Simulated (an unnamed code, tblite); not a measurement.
Cost and result up the ladder for Pt(allyl)Cl(PH3) (C3H8ClPPt) (14 atoms). Total charge 0; singlet. Geometry: B3LYP-D4/def2-SVP.

```xyz
14

Pt   -0.370    0.385   -0.089
C    -1.359   -1.291   -1.089
C    -0.476   -1.760   -0.085
C     0.894   -1.368   -0.134
H    -1.016   -1.186   -2.124
H    -2.436   -1.412   -0.955
H    -0.886   -2.184    0.839
H     1.413   -1.322   -1.098
H     1.532   -1.605    0.723
Cl   -1.956    2.121   -0.486
P     0.908    2.026    0.913
H     0.297    2.735    1.976
H     1.292    3.116    0.096
H     2.164    1.744    1.513
```

The unnamed code on 4 threads of Arm Neoverse N1 on a shared host; xTB runs through tblite on one thread. Times are rough, summed over both states, and most runs start from the orbitals of an earlier one. r2SCAN0-D4/def2-TZVP serves as the yardstick here, not as an exact answer. Differences are given only for rows in sets of like size (and for xTB, whose basis is part of the method), since another set adds its own error. The other state is a triplet at its own geometry, which has other bonds, so the gap mixes isomer and spin.

In the def2 sets Pt takes a core potential; there is no spin–orbit coupling. The xTB rows come from tblite. Correlated methods freeze 13 core orbitals; core or outer-core shells of Pt are correlated, in sets that lack core-valence functions. The rows differ in basis, and correlated rows in double-zeta sets carry the largest basis error.

Second-order perturbation terms are unreliable where d shells bring near-degenerate states, and here MP2/def2-TZVP lies more than 0.4 eV from the median of the functionals without such a term.

Correlated methods converge slowly with the basis, most of all in double-zeta sets (MP2 moves by 0.22 eV from def2-SVP to def2-TZVP here).

xTB has no spin-polarisation term.

```tsv
level	functions	triplet − singlet (eV)	difference from r2SCAN0-D4/def2-TZVP (eV)	remarks
GFN2-xTB	47	1.91	-0.17	–
r2SCAN0-D4/def2-TZVP	255	2.08	0.00	–
PBE0-D4/def2-TZVP	255	2.23	0.14	–
r2SCAN-D4/def2-TZVP (with forces)	255	2.09	0.01	–
CCSD(T)/def2-SVP	150	2.33	–	spin-contaminated (⟨S²⟩ 2.13) (triplet)
GFN1-xTB	55	2.49	0.40	–
MP2/def2-TZVP	255	3.30	1.22	spin-contaminated (⟨S²⟩ 2.13) (triplet), test for broken spin undecided (singlet)
PBE-D4/def2-TZVP	255	2.19	0.11	–
revPBE-D4/def2-TZVP	255	2.11	0.02	–
```

Problem. Estimate how long each takes.

Solution. PBE-D4/def2-TZVP 17 s; revPBE-D4/def2-TZVP 18 s; MP2/def2-TZVP 30 s; PBE0-D4/def2-TZVP 35 s; r2SCAN-D4/def2-TZVP (with forces) 42 s; r2SCAN0-D4/def2-TZVP 55 s; CCSD(T)/def2-SVP 9.1 min. On shared hardware such times vary by a factor of up to 3.
